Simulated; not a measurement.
Reaction (cleavage of the B–Si bond): `FCO[SiH2]BCl` + `[CH3][Al]([CH3])[OH]` → `[CH3][Al]([CH3])[O]BCl` + `FCO[SiH3]`

Computed with an electronic-structure code on PBE0-D4/def2-TZVP structures; ΔE is electronic, products minus reactants. CCSD(T)/CBS is the MP2 limit (def2-TZVPP, def2-QZVPP) plus CCSD(T) − MP2 in def2-TZVPP, frozen cores. DFT in def2-TZVPP. One conformer a species, not always the lowest. Close contacts that the SMILES don't draw, and that count in the energies: Cl···Al 2.55 Å in `[CH3][Al]([CH3])[O]BCl`.

`FCO[SiH2]BCl`:

Z-matrix (Å, degrees):
```
C
O 1 1.367
F 1 1.384 2 110.4
H 1 1.097 2 112.0 3 118.3
H 1 1.092 2 109.0 3 -117.9
Si 2 1.667 1 122.5 3 -56.8
B 6 2.015 2 113.9 1 77.9
H 6 1.486 2 105.0 1 -162.0
H 6 1.492 2 108.6 1 -45.0
Cl 7 1.742 6 117.3 2 -170.8
H 7 1.192 6 126.1 2 10.8
```

`[CH3][Al]([CH3])[OH]`:

Z-matrix (Å, degrees):
```
C
Al 1 1.945
H 1 1.095 2 111.5
H 1 1.095 2 111.0 3 -118.4
H 1 1.092 2 111.9 3 121.2
C 2 1.954 1 124.1 3 52.1
O 2 1.705 1 115.8 3 -127.1
H 6 1.094 2 111.9 1 27.5
H 6 1.096 2 110.5 1 -91.2
H 6 1.094 2 112.7 1 149.3
H 7 0.955 2 123.0 1 -179.6
```

`[CH3][Al]([CH3])[O]BCl`:

Cartesian coordinates in Å:
```
C -1.756 0.515 -0.797
Al -0.096 0.108 0.127
C 1.243 1.391 0.710
O -0.090 -1.455 1.023
B 0.537 -2.316 0.277
Cl 1.135 -1.581 -1.338
H -1.592 1.198 -1.636
H -2.467 1.005 -0.123
H -2.242 -0.383 -1.186
H 2.164 0.904 1.040
H 1.502 2.092 -0.089
H 0.872 1.988 1.549
H 0.789 -3.467 0.443
```

`FCO[SiH3]`:

```xyz
9

F    -0.438   -1.906    0.278
C    -0.981   -0.690    0.634
O    -0.684    0.262   -0.304
Si    0.857    0.771   -0.652
H    -2.066   -0.812    0.676
H    -0.568   -0.438    1.619
H     1.627    0.888    0.616
H     0.704    2.093   -1.300
H     1.549   -0.169   -1.566
```

(1) Is it downhill or uphill in electronic energy at CCSD(T)/CBS, and by how much? (An estimate is asked.)

(2) What do these levels give: PBE0-D4, PBE, r2SCAN, PBE0, HF/def2-TZVPP, CCSD/def2-TZVPP, CCSD(T)/def2-TZVPP, HF/def2-QZVPP, MP2/def2-QZVPP, HF/CBS(def2), MP2/CBS(def2), CCSD/CBS(def2)? (Estimate.)

Largest T1 diagnostic among the species: 0.013.

Answers

(1) The program gave: Downhill: ΔE = -185.5 kJ/mol.

(2) The program gave: PBE0-D4 -181.8, PBE -174.1, r2SCAN -188.8, PBE0 -179.1, HF/def2-TZVPP -187.1, CCSD/def2-TZVPP -184.6, CCSD(T)/def2-TZVPP -186.7, HF/def2-QZVPP -188.8, MP2/def2-QZVPP -193.6, HF/CBS(def2) -189.0, MP2/CBS(def2) -192.5, CCSD/CBS(def2) -183.3 kJ/mol.

The D4 term adds −4.9 kJ/mol with B3LYP and −2.7 kJ/mol with PBE0; it sums over pairs of atoms, weighted by their polarisabilities, and B3LYP, whose exchange is more repulsive, gets the larger term. From PBE to PBE0 (25 % exact exchange), in def2-TZVPP and without D4, ΔE moves by −5.0 kJ/mol.

B3LYP here is the variant with VWN-RPA as its local correlation; programs differ in this.

Wall times of runs on species here (9 to 13 atoms): PBE0-D4/def2-TZVPP single point (4 runs), 2.1 to 6.5 s each on 2 to 4 threads, plus one NVIDIA H100 GPU for one of the runs; MP2/def2-QZVPP single point (4 runs), 3.3 to 44 s each on 2 to 4 threads, plus one NVIDIA H100 GPU for one of the runs; PBE0-D4/def2-TZVP relaxation (4 runs), 45 s to 4.4 min each on 2 to 4 threads, plus one NVIDIA H100 GPU for one of the runs; CCSD(T)/def2-TZVPP single point (4 runs), 4.3 s to 3.5 min each on 2 to 4 threads, plus one NVIDIA H100 GPU for one of the runs; PBE0-D4/def2-TZVP vibrational analysis (2 runs), 2 to 4.7 min each on 2 threads. They ran on various AMD EPYC, Arm Neoverse and Intel Xeon processors (where recorded). Some hosts and some GPUs were shared with other jobs. The program was a development build.
